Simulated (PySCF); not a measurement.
PySCF job for Al(vinyl)(OH)2 (C₂H₅AlO₂), SMILES [Al]([OH])([OH])[CH]=C, r2SCAN/def2-TZVP. Geometry: B3LYP-D3(BJ)/def2-SVP. The structure was generated by enumeration; whether it is a known compound was not checked. Other conformers were not sampled.

```python
import numpy as np
from pyscf import gto, scf, dft, lo
from pyscf.data import radii
from pyscf.prop.polarizability import rks as pol

mol = gto.M(
    atom='''
    Al   -0.02872841   -0.47283911    0.00000000
    C    -0.76921885    1.30901578    0.00000000
    C     0.01553077    2.40047403   -0.00000000
    H    -1.85564455    1.47431991   -0.00000000
    H    -0.39017915    3.42096886    0.00000000
    H     1.10967361    2.32599527    0.00000000
    O     1.67086272   -0.59317972   -0.00000000
    H     2.22915052   -1.37334772   -0.00000000
    O    -1.08545083   -1.80832848   -0.00000000
    H    -0.88069777   -2.74590124    0.00000000
    ''',
    basis='def2-TZVP',
    charge=0,
    spin=0,
    symmetry=True,
    max_memory=1600,
    verbose=4,
)
mf = dft.RKS(mol, xc='r2scan').density_fit(auxbasis='def2-universal-jkfit')
mf.grids.level = 4
mf.conv_tol = 1e-10
mf.max_cycle = 100
mf.kernel()
mf.analyze()

# [left out here: the lines that compute and print the populations, bond orders and multipoles]
```

It prints:

```
[...]
MO #127 (A' #90), energy= 2.76914512873878 occ= 0
MO #128 (A' #91), energy= 2.80363982740545 occ= 0
MO #129 (A" #38), energy= 2.90905707319632 occ= 0
MO #130 (A' #92), energy= 2.91597318289229 occ= 0
MO #131 (A' #93), energy= 2.96068683007055 occ= 0
MO #132 (A" #39), energy= 2.96135335262313 occ= 0
MO #133 (A' #94), energy= 2.98113196654387 occ= 0
MO #134 (A' #95), energy= 3.0075083700497 occ= 0
MO #135 (A" #40), energy= 3.12775452273744 occ= 0
MO #136 (A' #96), energy= 3.16393464107259 occ= 0
MO #137 (A' #97), energy= 3.20591169355947 occ= 0
MO #138 (A" #41), energy= 3.21199270657547 occ= 0
MO #139 (A" #42), energy= 3.24359665157158 occ= 0
MO #140 (A' #98), energy= 3.32069275961543 occ= 0
MO #141 (A' #99), energy= 3.35497320721361 occ= 0
MO #142 (A' #100), energy= 3.39822451371985 occ= 0
MO #143 (A" #43), energy= 3.41064879502777 occ= 0
MO #144 (A' #101), energy= 3.45709486323137 occ= 0
MO #145 (A' #102), energy= 3.47942406277746 occ= 0
MO #146 (A" #44), energy= 3.53195453797368 occ= 0
MO #147 (A' #103), energy= 3.54770208680846 occ= 0
MO #148 (A' #104), energy= 3.73135628260145 occ= 0
MO #149 (A" #45), energy= 3.74486771220635 occ= 0
MO #150 (A' #105), energy= 3.81739494019077 occ= 0
MO #151 (A' #106), energy= 3.92917685863676 occ= 0
MO #152 (A' #107), energy= 3.94430244257704 occ= 0
MO #153 (A' #108), energy= 4.13327807309044 occ= 0
MO #154 (A' #109), energy= 4.28599682534431 occ= 0
MO #155 (A' #110), energy= 4.44791267196928 occ= 0
MO #156 (A" #46), energy= 4.45795325889059 occ= 0
MO #157 (A' #111), energy= 4.66943581873661 occ= 0
MO #158 (A' #112), energy= 4.77260974508887 occ= 0
MO #159 (A' #113), energy= 4.84922195896562 occ= 0
MO #160 (A" #47), energy= 5.20599291549429 occ= 0
MO #161 (A" #48), energy= 5.21633316714751 occ= 0
MO #162 (A' #114), energy= 5.22480101603233 occ= 0
MO #163 (A' #115), energy= 5.22681014136104 occ= 0
MO #164 (A" #49), energy= 5.26419375587654 occ= 0
MO #165 (A" #50), energy= 5.2705740452564 occ= 0
MO #166 (A' #116), energy= 5.2749575768647 occ= 0
MO #167 (A' #117), energy= 5.30747589825767 occ= 0
MO #168 (A" #51), energy= 5.51593621562535 occ= 0
MO #169 (A" #52), energy= 5.55569420960835 occ= 0
MO #170 (A' #118), energy= 5.57897938382015 occ= 0
MO #171 (A' #119), energy= 5.58634713109555 occ= 0
MO #172 (A' #120), energy= 6.35379702264201 occ= 0
MO #173 (A' #121), energy= 6.36516274376072 occ= 0
MO #174 (A" #53), energy= 6.42630109321143 occ= 0
MO #175 (A" #54), energy= 6.43623555625798 occ= 0
MO #176 (A' #122), energy= 6.58406899314105 occ= 0
MO #177 (A" #55), energy= 6.61756514619617 occ= 0
MO #178 (A" #56), energy= 6.65969083162965 occ= 0
MO #179 (A' #123), energy= 6.70872282029524 occ= 0
MO #180 (A' #124), energy= 6.79090258942729 occ= 0
MO #181 (A' #125), energy= 6.85939315591794 occ= 0
MO #182 (A' #126), energy= 7.17972769925371 occ= 0
MO #183 (A' #127), energy= 7.28742642302959 occ= 0
MO #184 (A' #128), energy= 8.22350642417427 occ= 0
MO #185 (A" #57), energy= 9.22588197773949 occ= 0
MO #186 (A' #129), energy= 9.7442812224496 occ= 0
MO #187 (A' #130), energy= 9.87860271485869 occ= 0
MO #188 (A' #131), energy= 22.0576545569727 occ= 0
MO #189 (A' #132), energy= 22.5285122741977 occ= 0
MO #190 (A' #133), energy= 43.5092146458652 occ= 0
MO #191 (A' #134), energy= 43.5552526661226 occ= 0
 ** Mulliken pop on meta-lowdin orthogonal AOs  **
 ** Mulliken pop  **
pop of  0 Al 1s           1.99996
pop of  0 Al 2s           1.99935
pop of  0 Al 3s           0.64691
pop of  0 Al 4s           0.00356
pop of  0 Al 5s           0.00016
pop of  0 Al 2px          1.99988
pop of  0 Al 2py          1.99988
pop of  0 Al 2pz          1.99984
pop of  0 Al 3px          0.36768
pop of  0 Al 3py          0.46178
pop of  0 Al 3pz          0.32393
pop of  0 Al 4px          0.00738
pop of  0 Al 4py          0.00631
pop of  0 Al 4pz          0.00118
pop of  0 Al 5px          0.00026
pop of  0 Al 5py          0.00026
pop of  0 Al 5pz          0.00009
pop of  0 Al 6px          0.00063
pop of  0 Al 6py          0.00040
pop of  0 Al 6pz          0.00003
pop of  0 Al 3dxy         0.00873
pop of  0 Al 3dyz         0.01090
pop of  0 Al 3dz^2        0.00201
pop of  0 Al 3dxz         0.01377
pop of  0 Al 3dx2-y2      0.00855
pop of  0 Al 4dxy         0.00220
pop of  0 Al 4dyz         0.00006
pop of  0 Al 4dz^2        0.00025
pop of  0 Al 4dxz         0.00028
pop of  0 Al 4dx2-y2      0.00233
pop of  0 Al 4f-3         0.00142
pop of  0 Al 4f-2         0.00025
pop of  0 Al 4f-1         0.00066
pop of  0 Al 4f+0         0.00101
pop of  0 Al 4f+1         0.00020
pop of  0 Al 4f+2         0.00036
pop of  0 Al 4f+3         0.00070
pop of  1 C 1s            1.99991
pop of  1 C 2s            1.09309
pop of  1 C 3s            0.00234
pop of  1 C 4s            0.00196
pop of  1 C 5s            0.00024
pop of  1 C 2px           1.11426
pop of  1 C 2py           1.20948
pop of  1 C 2pz           0.97528
pop of  1 C 3px           0.00226
pop of  1 C 3py           0.00267
pop of  1 C 3pz           0.00319
pop of  1 C 4px           0.00054
pop of  1 C 4py           0.00124
pop of  1 C 4pz           0.00016
pop of  1 C 3dxy          0.00143
pop of  1 C 3dyz          0.00011
pop of  1 C 3dz^2         0.00194
pop of  1 C 3dxz          0.00047
pop of  1 C 3dx2-y2       0.00068
pop of  1 C 4dxy          0.00035
pop of  1 C 4dyz          0.00031
pop of  1 C 4dz^2         0.00008
pop of  1 C 4dxz          0.00005
pop of  1 C 4dx2-y2       0.00063
pop of  1 C 4f-3          0.00025
pop of  1 C 4f-2          0.00002
pop of  1 C 4f-1          0.00041
pop of  1 C 4f+0          0.00027
pop of  1 C 4f+1          0.00041
pop of  1 C 4f+2          0.00001
pop of  1 C 4f+3          0.00094
pop of  2 C 1s            1.99991
pop of  2 C 2s            1.04060
pop of  2 C 3s            0.00314
pop of  2 C 4s            0.00062
pop of  2 C 5s            0.00007
pop of  2 C 2px           1.10520
pop of  2 C 2py           1.08732
pop of  2 C 2pz           0.94193
pop of  2 C 3px           0.00410
pop of  2 C 3py           0.00357
pop of  2 C 3pz           0.00243
pop of  2 C 4px           0.00044
pop of  2 C 4py           0.00080
pop of  2 C 4pz           0.00038
pop of  2 C 3dxy          0.00167
pop of  2 C 3dyz          0.00037
pop of  2 C 3dz^2         0.00188
pop of  2 C 3dxz          0.00014
pop of  2 C 3dx2-y2       0.00109
pop of  2 C 4dxy          0.00013
pop of  2 C 4dyz          0.00004
pop of  2 C 4dz^2         0.00004
pop of  2 C 4dxz          0.00004
pop of  2 C 4dx2-y2       0.00045
pop of  2 C 4f-3          0.00021
pop of  2 C 4f-2          0.00000
pop of  2 C 4f-1          0.00045
pop of  2 C 4f+0          0.00020
pop of  2 C 4f+1          0.00045
pop of  2 C 4f+2          0.00000
pop of  2 C 4f+3          0.00098
pop of  3 H 1s            0.86664
pop of  3 H 2s            0.00445
pop of  3 H 3s            0.00226
pop of  3 H 2px           0.00067
pop of  3 H 2py           0.00010
pop of  3 H 2pz           0.00024
pop of  4 H 1s            0.87520
pop of  4 H 2s            0.00515
pop of  4 H 3s            0.00243
pop of  4 H 2px           0.00017
pop of  4 H 2py           0.00065
pop of  4 H 2pz           0.00024
pop of  5 H 1s            0.87066
pop of  5 H 2s            0.00491
pop of  5 H 3s            0.00250
pop of  5 H 2px           0.00083
pop of  5 H 2py           0.00005
pop of  5 H 2pz           0.00026
pop of  6 O 1s            1.99995
pop of  6 O 2s            1.62859
pop of  6 O 3s            0.00224
pop of  6 O 4s            0.00063
pop of  6 O 5s            0.00008
pop of  6 O 2px           1.64686
pop of  6 O 2py           1.63185
pop of  6 O 2pz           1.85309
pop of  6 O 3px           0.00454
pop of  6 O 3py           0.00322
pop of  6 O 3pz           0.00595
pop of  6 O 4px           0.00138
pop of  6 O 4py           0.00044
pop of  6 O 4pz           0.00033
pop of  6 O 3dxy          0.00215
pop of  6 O 3dyz          0.00084
pop of  6 O 3dz^2         0.00172
pop of  6 O 3dxz          0.00060
pop of  6 O 3dx2-y2       0.00258
pop of  6 O 4dxy          0.00013
pop of  6 O 4dyz          0.00005
pop of  6 O 4dz^2         0.00019
pop of  6 O 4dxz          0.00016
pop of  6 O 4dx2-y2       0.00034
pop of  6 O 4f-3          0.00016
pop of  6 O 4f-2          0.00006
pop of  6 O 4f-1          0.00017
pop of  6 O 4f+0          0.00012
pop of  6 O 4f+1          0.00017
pop of  6 O 4f+2          0.00002
pop of  6 O 4f+3          0.00042
pop of  7 H 1s            0.63512
pop of  7 H 2s            0.00586
pop of  7 H 3s            0.00579
pop of  7 H 2px           0.00107
pop of  7 H 2py           0.00112
pop of  7 H 2pz           0.00160
pop of  8 O 1s            1.99995
pop of  8 O 2s            1.62927
pop of  8 O 3s            0.00216
pop of  8 O 4s            0.00064
pop of  8 O 5s            0.00008
pop of  8 O 2px           1.83483
pop of  8 O 2py           1.44308
pop of  8 O 2pz           1.84963
pop of  8 O 3px           0.00463
pop of  8 O 3py           0.00302
pop of  8 O 3pz           0.00586
pop of  8 O 4px           0.00092
pop of  8 O 4py           0.00090
pop of  8 O 4pz           0.00034
pop of  8 O 3dxy          0.00280
pop of  8 O 3dyz          0.00002
pop of  8 O 3dz^2         0.00173
pop of  8 O 3dxz          0.00144
pop of  8 O 3dx2-y2       0.00198
pop of  8 O 4dxy          0.00035
pop of  8 O 4dyz          0.00004
pop of  8 O 4dz^2         0.00019
pop of  8 O 4dxz          0.00018
pop of  8 O 4dx2-y2       0.00013
pop of  8 O 4f-3          0.00031
pop of  8 O 4f-2          0.00001
pop of  8 O 4f-1          0.00028
pop of  8 O 4f+0          0.00012
pop of  8 O 4f+1          0.00006
pop of  8 O 4f+2          0.00007
pop of  8 O 4f+3          0.00026
pop of  9 H 1s            0.63549
pop of  9 H 2s            0.00588
pop of  9 H 3s            0.00576
pop of  9 H 2px           0.00164
pop of  9 H 2py           0.00057
pop of  9 H 2pz           0.00159
 [note: PySCF takes these on meta-Lowdin orbitals]
 ** Mulliken atomic charges  **
charge of    0Al =      1.12684
charge of    1C =     -0.41495
charge of    2C =     -0.19867
charge of    3H =      0.12565
charge of    4H =      0.11616
charge of    5H =      0.12079
charge of    6O =     -0.78904
charge of    7H =      0.34944
charge of    8O =     -0.78529
charge of    9H =      0.34907
Dipole moment(X, Y, Z, Debye):  0.82886, -1.53201,  0.00000
Mulliken charges [ 0.688  -0.3286 -0.2087  0.1153  0.1083  0.1364 -0.5664  0.3101 -0.5642
  0.3097] spin [0. 0. 0. 0. 0. 0. 0. 0. 0. 0.]
lowdin charges [-0.0147 -0.291  -0.1848  0.1453  0.1145  0.1283 -0.1239  0.1762 -0.1258
  0.1758] spin [0. 0. 0. 0. 0. 0. 0. 0. 0. 0.]
meta_lowdin charges [ 1.1268 -0.415  -0.1987  0.1256  0.1162  0.1208 -0.789   0.3494 -0.7853
  0.3491] spin [0. 0. 0. 0. 0. 0. 0. 0. 0. 0.]
IAO charges [ 1.2655 -0.5236 -0.2551  0.1554  0.1451  0.149  -0.8364  0.3663 -0.8319
  0.3658] spin [0. 0. 0. 0. 0. 0. 0. 0. 0. 0.]
bond order Al1-C2: Mayer 0.987, Wiberg (Lowdin) 1.044
bond order Al1-C3: Mayer 0.099, Wiberg (Lowdin) 0.328
bond order C2-C3: Mayer 1.919, Wiberg (Lowdin) 2.208
bond order C2-H4: Mayer 0.933, Wiberg (Lowdin) 0.830
bond order C3-H4: Mayer 0.001, Wiberg (Lowdin) 0.118
bond order C2-H5: Mayer 0.008, Wiberg (Lowdin) 0.115
bond order C3-H5: Mayer 0.952, Wiberg (Lowdin) 0.896
bond order C2-H6: Mayer 0.004, Wiberg (Lowdin) 0.111
bond order C3-H6: Mayer 0.944, Wiberg (Lowdin) 0.884
bond order Al1-O7: Mayer 1.188, Wiberg (Lowdin) 1.678
bond order Al1-H8: Mayer 0.033, Wiberg (Lowdin) 0.107
bond order O7-H8: Mayer 0.887, Wiberg (Lowdin) 1.031
bond order Al1-O9: Mayer 1.191, Wiberg (Lowdin) 1.688
bond order Al1-H10: Mayer 0.033, Wiberg (Lowdin) 0.107
bond order O9-H10: Mayer 0.887, Wiberg (Lowdin) 1.030
dipole / D [ 0.8289 -1.532   0.    ] traceless quadrupole (Buckingham) / D A [[-5.5238 -6.3815  0.    ]
 [-6.3815  9.0455  0.    ]
 [ 0.      0.     -3.5218]]
ESP charges [ 0.9732 -0.2461 -0.4362  0.1209  0.1857  0.195  -0.7916  0.4029 -0.82
  0.4162]
Isotropic polarizability 53.9236466724
Polarizability anisotropy 25.961596854
 [note: both in bohr^3. This anisotropy comes from the diagonal elements only; it leaves out the xy element (3.86 bohr^3), so the rotation-invariant anisotropy is somewhat larger]
```

The run converged.
